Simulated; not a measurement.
The same redistribution along the group Mg, Zn, Cd.

Isolated molecules relaxed with PBE0-D4/def2-TZVP; ΔE leaves out vibrations. CCSD(T)/CBS is the MP2 limit (def2-TZVPP, def2-QZVPP) plus CCSD(T) − MP2 in def2-TZVPP, frozen cores. def2 core potentials past Kr. For Cd, Mg outer-core shells are correlated without core-valence functions, which leaves a few kJ/mol of doubt a bond. Scalar relativity is left out up to krypton. One conformer a species, not always the lowest.

```csv
reaction,MP2/CBS(def2) (kJ/mol),CCSD(T)/CBS(def2) (kJ/mol)
`C[CH2][Mg][Cl]` + `CB1CS1` → `C[CH2][Mg][CH3]` + `ClB1CS1`,158,158
`C[CH2][Zn][Cl]` + `CB1CS1` → `C[CH2][Zn][CH3]` + `ClB1CS1`,99,104
`C[CH2][Cd][Cl]` + `CB1CS1` → `C[CH2][Cd][CH3]` + `ClB1CS1`,92,99
```

Largest T1 diagnostic: 0.014, for `CB1CS1`.

Wall-clock times of runs on species here: PBE0-D4/def2-TZVP vibrational analysis (8 runs), 68 s to 2.6 min each. They ran on 2 to 4 threads of various AMD EPYC, Arm Neoverse and Intel Xeon processors, plus one NVIDIA H100 GPU for one of the runs. Shared hosts and GPUs; development build.
